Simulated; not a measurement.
The numbers below are computed, except where a source is named.
Minus the highest occupied eigenvalue as an estimate of the ionisation energy, Lr80+ to Lr99+. The LB94 potential has the -1/r tail that LDA and GGA lack but no energy functional. Level of theory: non-relativistic Kohn-Sham, LB94 model potential, spin-polarised, spherical densities, point nucleus; open shells are filled with parallel spins first (spin-orbit coupling, left out, can overturn this in heavy ions); relativity is left out, which matters for an element this heavy (a radial shooting solver on a logarithmic mesh with Libxc functionals).

species	configuration	HOMO	-e(HOMO) (eV)	<r> (bohr)	IE, NIST (eV)	kind
Lr80+	[Ar] 3d5	3d up	10921.9	0.116	10920	theory
Lr81+	[Ar] 3d4	3d up	11121.1	0.116	11470	theory
Lr82+	[Ar] 3d3	3d up	11321.2	0.115	11680	theory
Lr83+	[Ar] 3d2	3d up	11522.1	0.115	11910	theory
Lr84+	[Ar] 3d1	3d up	11723.5	0.114	12120	theory
Lr85+	[Ar]	3p	12273.0	0.133	12710	theory
Lr86+	[Ne] 3s2 3p5	3p down	12445.9	0.133	12890	theory
Lr87+	[Ne] 3s2 3p4	3p down	12618.7	0.132	13090	theory
Lr88+	[Ne] 3s2 3p3	3p up	12820.5	0.132	13300	theory
Lr89+	[Ne] 3s2 3p2	3p up	12995.9	0.131	15300	theory
Lr90+	[Ne] 3s2 3p1	3p up	13171.2	0.131	15600	theory
Lr91+	[Ne] 3s2	3s	13530.0	0.139	16000	theory
Lr92+	[Ne] 3s1	3s up	13704.1	0.139	16200	theory
Lr93+	[Ne]	2p	31529	0.0507	32400	theory
Lr94+	[He] 2s2 2p5	2p down	31979	0.0505	32900	theory
Lr95+	[He] 2s2 2p4	2p down	32424	0.0503	33400	theory
Lr96+	[He] 2s2 2p3	2p up	32985	0.0500	33900	theory
Lr97+	[He] 2s2 2p2	2p up	33443	0.0498	41600	theory
Lr98+	[He] 2s2 2p1	2p up	33897	0.0496	42300	theory
Lr99+	[He] 2s2	2s	34540	0.0591	43200	theory

Reference values: NIST Atomic Spectra Database (exp. = measured, semi-emp. = semi-empirical, theory = theoretical value adopted there). Relativity is left out here, which matters for elements this heavy. Open shells are spherical and high-spin; term and fine-structure splittings are not resolved. For the highly charged ions the gap to NIST does not measure LB94 alone. Relativity, which these runs lack, binds the s electron of Lr99+ more strongly by about 8400 eV (Dirac minus Schroedinger energy of a one-electron ion with the same level; inner penetration adds to it), while NIST minus -e(HOMO) is 8659.7 eV. Steps in the NIST column where removal passes from j = l + 1/2 to j = l - 1/2 have no counterpart in these runs.

Time and hardware: 20 timed runs behind this took 0.05 to 0.11 s of wall time each (median 0.08 s), on one thread (processor not recorded).
